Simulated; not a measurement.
# Molecular dynamics of ClF2HSi

Input:

```yaml
crystal:
  periodic: [false, false, false]
  atoms:
    - { symbol: Si, position_ang: [-0.016532, -0.029217, 0.014551] }
    - { symbol: H, position_ang: [-7.6e-05, -0.000375, 1.482709] }
    - { symbol: F, position_ang: [1.488786, -0.011717, -0.548936] }
    - { symbol: F, position_ang: [-0.753961, 1.283088, -0.549243] }
    - { symbol: Cl, position_ang: [-0.970918, -1.68248, -0.707381] }
basis:
  gaussian: { orbitals: def2-SVP }
hamiltonian:
  xc: b3lyp
  dispersion: d4
md:
  timestep: 2.5
  n_steps: 40
  ensemble: nvt_langevin
  temperature: 1000.0
  initial_velocities: maxwell_boltzmann
  seed: 721729
  friction: 0.005
```

Command:

```bash
$ dft run input.yaml --threads 1 --pin off --max-ram 2048MiB --backend cpu --events-out ev --progress --plain --runs-dir out
```

It starts from a relaxed structure.

Output, in part (step lines, the closing report, with atoms numbered from 0):

```
md step     0: t =     0.00 fs  T =   800.0 K  F+E_penalty+E_count = -25845.11452672 eV  E_kin = 0.517040 eV  (24 SCF iters)
[... lines left out ...]
Total energy: -25844.81245336 eV, -949.7793394180 hartree
Atom 0 at     0.126922    -0.193049     0.158676 Å, force    -2.121965    -1.052718    -0.515072 eV/Å
Atom 1 at     0.342459    -0.373860     1.486764 Å, force     0.753257    -0.482912     2.733872 eV/Å
Atom 2 at     1.421217     0.179675    -0.590572 Å, force     2.262271     0.817441    -1.442952 eV/Å
Atom 3 at    -0.956491     0.948141     0.080801 Å, force    -0.765522     1.203019    -0.430752 eV/Å
Atom 4 at    -0.688351    -1.852122    -0.658795 Å, force    -0.128041    -0.484830    -0.345096 eV/Å
Dipole moment:     0.102115    -0.055379     0.181807 e Å
```

The steps, from the saved trajectory:

| time (fs) | T (K) | potential energy less start (eV) |
| --- | --- | --- |
| 0 | 800 | 0.000 |
| 2.5 | 686 | 0.055 |
| 5 | 570 | 0.144 |
| 7.5 | 422 | 0.240 |
| 10 | 361 | 0.328 |
| 12.5 | 348 | 0.314 |
| 15 | 464 | 0.239 |
| 17.5 | 463 | 0.209 |
| 20 | 580 | 0.133 |
| 22.5 | 660 | 0.160 |
| 25 | 526 | 0.256 |
| 27.5 | 478 | 0.311 |
| 30 | 367 | 0.344 |
| 32.5 | 439 | 0.278 |
| 35 | 603 | 0.155 |
| 37.5 | 590 | 0.117 |
| 40 | 664 | 0.086 |
| 42.5 | 612 | 0.139 |
| 45 | 524 | 0.279 |
| 47.5 | 509 | 0.265 |
| 50 | 441 | 0.305 |
| 52.5 | 613 | 0.280 |
| 55 | 777 | 0.150 |
| 57.5 | 745 | 0.167 |
| 60 | 873 | 0.211 |
| 62.5 | 669 | 0.288 |
| 65 | 495 | 0.422 |
| 67.5 | 496 | 0.409 |
| 70 | 505 | 0.394 |
| 72.5 | 497 | 0.377 |
| 75 | 696 | 0.221 |
| 77.5 | 664 | 0.222 |
| 80 | 616 | 0.275 |
| 82.5 | 518 | 0.275 |
| 85 | 416 | 0.346 |
| 87.5 | 448 | 0.392 |
| 90 | 595 | 0.298 |
| 92.5 | 561 | 0.365 |
| 95 | 845 | 0.288 |
| 97.5 | 976 | 0.157 |
| 100 | 838 | 0.302 |

All steps were run. The mean temperature of the second half is 37 % below the set value. A step of 2.5 fs is long for free X–H stretches (periods near 10 fs) and can bias their spread and the temperature. A run of 0.1 ps of so small a system gives no equilibrium averages.

The same pairs are bonded in the first frame and the last. Pairs count as bonded within 1.25 times the sum of covalent radii (0.12 Å more for H–H).

Last frame:

```xyz
5
Properties=species:S:1:pos:R:3
Si 0.127 -0.193 0.159
H 0.343 -0.374 1.487
F 1.421 0.180 -0.591
F -0.957 0.948 0.081
Cl -0.688 -1.852 -0.659
```

The run took 40 s on 1 thread of Intel(R) Xeon(R) 6975P-C (Granite Rapids), with other jobs on the host, peak memory 0.14 GiB.
